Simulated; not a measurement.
The numbers below are computed, except where a source is named.
Mn II, configuration [Ar] 3d5 4s1. Level of theory: non-relativistic Kohn-Sham, LDA (Slater exchange, Perdew-Zunger correlation), spin-polarised, spherical densities, point nucleus; open shells are filled with parallel spins first (a radial shooting solver on a logarithmic mesh with Libxc functionals).

Unscreened Slater integrals over Kohn-Sham orbitals (cm^-1). They are taken over the spin-up orbitals.

integral    value
F0(4s,4s)   71872
F0(4s,3d)   89845
G2(4s,3d)   12147
F0(4s,3p)   92325
G1(4s,3p)  5812.4
F0(4s,3s)   92723
G0(4s,3s)  4159.9
F0(3d,3d)  176310
F2(3d,3d)   79992
F4(3d,3d)   49464
F0(3d,3p)  194710
F2(3d,3p)   90647
G1(3d,3p)  112510
G3(3d,3p)   67720
F0(3d,3s)  198920
G2(3d,3s)   84831
F0(3p,3p)  218730
F2(3p,3p)  109140
F0(3p,3s)  223920
G1(3p,3s)  148200
F0(3s,3s)  229590

Derived for the open shells (J is the average intra-shell exchange parameter used in DFT+U). 3d: Racah B = F2/49 - 5 F4/441 = 1072 cm^-1, C = 35 F4/441 = 3926 cm^-1, C/B = 3.66, F4/F2 = 0.618, J = (F2 + F4)/14 = 9247 cm^-1.

Time and hardware: the calculation behind this needed 0.13 s of wall time on one thread of Arm Neoverse V2. The host was shared with other jobs.
